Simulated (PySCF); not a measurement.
## A computed series M(OH)3

Computed with PySCF 2.14.0, PBE0, def2-SVP on the ligands, density fitting, scalar-relativistic core potentials, no spin-orbit coupling, vacuum. Each member is relaxed from one template within its symmetry. Distances are means of the shortest metal–ligand contacts, charges and spins Mulliken's; removal energies are rigid, with the ligand's formal charge and no counterpoise, so too large; for an anion taken off a cation in vacuum most of it is the attraction of opposite charges, and multiply charged cations can part far more cheaply with an electron moved from ligand to metal. lcecp potentials hold a fixed number of 4f electrons in the core, out of states, spins and gaps.

```json
{"metal": "La", "basis on the metal": "lcecp-1-SVP with ECP46", "state": "singlet", "point group": "C3v", "M–OH (Å)": "2.165", "charge on M (e)": "1.18", "spin on M (e)": "0.00", "dipole (D)": "1.61", "removal of one OH (eV)": "10.57", "strongest infrared band, degenerate modes summed (cm⁻¹)": "354", "unstable modes (below −25 cm⁻¹)": "0"}
{"metal": "Pr", "basis on the metal": "lcecp-1-SVP with ECP48", "state": "singlet + 4f2 in core", "point group": "C3v", "M–OH (Å)": "2.132", "charge on M (e)": "1.13", "spin on M (e)": "–", "dipole (D)": "1.37", "removal of one OH (eV)": "10.72", "strongest infrared band, degenerate modes summed (cm⁻¹)": "365", "unstable modes (below −25 cm⁻¹)": "0"}
{"metal": "Sm", "basis on the metal": "lcecp-1-SVP with ECP51", "state": "singlet + 4f5 in core", "point group": "C3v", "M–OH (Å)": "2.096", "charge on M (e)": "1.10", "spin on M (e)": "–", "dipole (D)": "0.55", "removal of one OH (eV)": "10.97", "strongest infrared band, degenerate modes summed (cm⁻¹)": "372", "unstable modes (below −25 cm⁻¹)": "0"}
{"metal": "Tb", "basis on the metal": "lcecp-1-SVP with ECP54", "state": "singlet + 4f8 in core", "point group": "nearly D3h", "M–OH (Å)": "2.059", "charge on M (e)": "1.09", "spin on M (e)": "–", "dipole (D)": "0.05", "removal of one OH (eV)": "11.19", "strongest infrared band, degenerate modes summed (cm⁻¹)": "374", "unstable modes (below −25 cm⁻¹)": "0"}
{"metal": "Er", "basis on the metal": "lcecp-1-SVP with ECP57", "state": "singlet + 4f11 in core", "point group": "D3h", "M–OH (Å)": "2.023", "charge on M (e)": "1.06", "spin on M (e)": "–", "dipole (D)": "0.02", "removal of one OH (eV)": "11.40", "strongest infrared band, degenerate modes summed (cm⁻¹)": "376", "unstable modes (below −25 cm⁻¹)": "0"}
{"metal": "Cm", "basis on the metal": "Stuttgart RSC 1997 with ECP60", "state": "octet", "point group": "C3v", "M–OH (Å)": "2.085", "charge on M (e)": "1.02", "spin on M (e)": "7.03", "dipole (D)": "1.75", "removal of one OH (eV)": "11.08", "strongest infrared band, degenerate modes summed (cm⁻¹)": "285", "unstable modes (below −25 cm⁻¹)": "0"}
```

A further member has state singlet, point group C3h, M–OH (Å) 2.075, charge on M (e) 0.78, spin on M (e) 0.00, dipole (D) 0.04, removal of one OH (eV) 11.69, strongest infrared band, degenerate modes summed (cm⁻¹) 257, unstable modes (below −25 cm⁻¹) 0. Which metal is it?

Tl, def2-SVP with ECP60. The answer isn't unique; the calculation gave this one.

From La to Er the M–OH distance shrinks by 0.14 Å, the lanthanide contraction, and the energy to remove one OH rises by 0.84 eV.

Moved off a saddle point of the template and relaxed again: Tl. One start shape was tried for each, so a minimum needn't be the lowest isomer. Open shells may have lower solutions than those found.

Run times: 28 timed runs behind this (inputs of 7 atoms) needed 0.5 s to 2.6 min of wall time each (median 23 s), on 2 to 4 threads of various Arm Neoverse and Intel Xeon processors. The hosts were shared with other jobs, which can slow a run.
